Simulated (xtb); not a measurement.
C₂H₈O₂Si, SMILES O(C)[SiH2]CO. All values are semi-empirical tight-binding results from xtb (GFN2-xTB unless named), good for trends rather than for accurate numbers. The structure is a stationary point at GFN2-xTB. The values are those of a single conformer.

Problem. Estimate the properties. (The exact figures need the calculation; the answer reports its results.)

Solution. 
```
Quantity                                        Result
---------------------------------------  -------------
orbital gap                                    5.64 eV
dipole moment                                   2.98 D
zero-point energy                        61.6 kcal/mol
G − E(el) at 298.15 K (modified RRHO)    41.3 kcal/mol
static polarisability (D4 model)            65.4 bohr³
solvation energy, GFN2-xTB/ALPB(water)   -4.3 kcal/mol
solvation energy, GFN2-xTB/ALPB(ch2cl2)  -5.6 kcal/mol
```
